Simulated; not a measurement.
**Ligand exchange: CBr2ClF + SnHBr3 → CHBrClF + SnBr4**

Species: CBr2ClF `FC(Cl)(Br)Br`, singlet; SnHBr3 `[Br][SnH]([Br])[Br]`, singlet; CHBrClF (bromochlorofluoromethane) `FC(Cl)Br`, singlet; SnBr4 `[Br][Sn]([Br])([Br])[Br]`, singlet. The partners trade Br for H: C–Br and Sn–H bonds give way to C–H and Sn–Br.

Shapes, held fixed at every level: PBE0-D4/def2-TZVP. Programs: an electronic-structure code. The zero-point and thermal change to 298 K, harmonic and unscaled (PBE0-D4/def2-TZVP), is +13.6 kJ/mol.

| level | kind | ΔH(298 K) (kJ/mol) | less CCSD(T)/def2-TZVPP | core time (sum over the molecules) |
| --- | --- | --- | --- | --- |
| PBE-D4/def2-TZVPP | GGA | -157.1 | +6.2 | 73 s |
| r2SCAN-D4/def2-TZVPP | meta-GGA | -164.7 | -1.4 | 2 min |
| B3LYP-D4/def2-TZVPP | global hybrid | -169.5 | -6.2 | 2.8 min |
| r2SCAN0-D4/def2-TZVPP | global hybrid | -171.7 | -8.4 | 2.7 min |
| B2PLYP/def2-TZVPP | double hybrid | -168.2 | -4.9 | 3 min |
| MP2/def2-SVP | perturbation theory | -169.5 | -6.2 | – |
| CCSD/def2-TZVPP | coupled cluster or CI | -167.6 | -4.3 | – |
| CCSD(T)/def2-TZVPP | coupled cluster or CI | -163.3 | 0.0 | 33 min |

The highest level, CCSD(T)/def2-TZVPP, gives ΔH(298 K) = -163.3 kJ/mol; the levels span -171.7 to -157.1. The column of differences is taken from that level and isn't an error. No measured value is set beside it here. For atoms past krypton def2 sets carry core potentials with scalar relativity. Relativity is left out for Br. Outer-core shells of Br, Sn are correlated in most correlated rows, in sets that cover them unevenly. Core time is wall time times threads, on shared x86 and Arm servers, and rough.

Run times: 32 timed runs behind this (inputs of 5 atoms) took 1.6 s to 6 min of wall time each (median 14 s), on 2 to 4 threads of AMD EPYC 7R13 or Intel Xeon at 2.5 GHz (where recorded), plus one NVIDIA H100 GPU for 3 of the runs. Some hosts and some GPUs were shared, so the times are rough. The program was a development build.
